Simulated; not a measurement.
Q: The table gives one normalised radial function P(r) = r R(r) of Rn1.5+ in [Kr] 4d9.5 4f14 5s2 5p6 5d10 6s2 6p5 (r in bohr). Method: scalar-relativistic Kohn-Sham, PBEsol, spin-unpolarised, spherical densities, finite nucleus; Fermi nuclear charge, rms radius 5.6915 fm; computed with a radial shooting solver on a logarithmic mesh with Libxc functionals.

r             P
0.001432  0.0000
0.001926  0.0000
0.00261   0.0000
0.003509  0.0000
0.004755  0.0000
0.006393  0.0000
0.008596  0.0001
0.01165   0.0004
0.01566   0.0012
0.02106   0.0035
0.02854   0.0099
0.03837   0.0260
0.05159   0.0650
0.06991   0.1545
0.094     0.3274
0.1274    0.6291
0.1713    1.0318
0.2303    1.4315
0.3121    1.6340
0.4196    1.4815
0.5641    1.0438
0.7645    0.5375
1.028     0.1968
1.382     0.0467
1.873     0.0061
2.518     0.0004
3.413     0.0000
4.588     0.0000
6.169     0.0000

Which n and l does it have? It may be an empty orbital.

A: n = 4, l = 3: the number of nodes gives n - l - 1 = 0, the rise at small r (about r^(l+1), flatter next to the nucleus through relativity) gives l, and the extent must fit the shell. The curve is that of 4f. 4f: eigenvalue -242.58 eV, 0 radial nodes, <r> = 0.404 bohr, 90 % of the charge inside 0.633 bohr.

Timing: the run behind this needed 0.11 s of wall time on one thread (processor not recorded).
